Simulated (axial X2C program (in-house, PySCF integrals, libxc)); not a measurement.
FlF with a deliberately poor setting

Computed with an in-house relativistic program for diatomic molecules.

Input:
```json
{"zs": [114, 9], "q": 0, "bas": ["dyall-v2z", "dyall-v2z"], "levels": ["PBE0", "HF", "PBE50", "B3LYP"], "cc": false, "r0": 2.07, "npts": 10, "nst": 2, "ntry": 6, "opt": {"nrad": 30, "nth": 10}}
```
```bash
python so2c.py task.json out
```

Keys: zs atomic numbers; q charge; bas basis sets; levels methods; cc coupled cluster on or off; r0 starting distance in Å; npts points on the curve; nst determinants followed; ntry starts of the search; nrad radial grid points; nth angular grid points. HF also brings MP2.

Problem. One numerical setting was spoiled on purpose. Which, and what came out?

Solution. Integration grid too coarse. The grid acts on the functional rows and the state search only. States: spin-free M_S = 1/2, Λ = 1; 2c Ω = 1/2. The apparent results, which are not to be taken for properties of FlF:

```tsv
Hamiltonian	level	points converged	Re (Å)	ωe (cm⁻¹)	De (eV)	curve-fit residual (μEh)
spin-free	PBE0	10 of 10	2.175	589	4.19	8
spin-free	HF	10 of 10	2.204	463	2.10	0.014
spin-free	MP2	10 of 10	2.200	473	4.07	0.024
spin-free	PBE50	10 of 10	2.167	569	3.74	5.8
spin-free	B3LYP	10 of 10	2.184	588	4.36	41
2c	PBE0	10 of 10	2.227	437	1.63	37
2c	HF	10 of 10	n/a	n/a	n/a	n/a
2c	MP2	10 of 10	2.201	1003	1.61	2300
2c	PBE50	10 of 10	2.221	437	1.07	25
2c	B3LYP	10 of 10	2.240	418	1.71	44
```

Run times: 11 timed runs behind this (inputs of 2 atoms) took 3.2 to 22 s of wall time each (median 5.8 s), on one thread of Intel Xeon at 2.3 GHz. The hosts were shared with other jobs, which can slow a run.
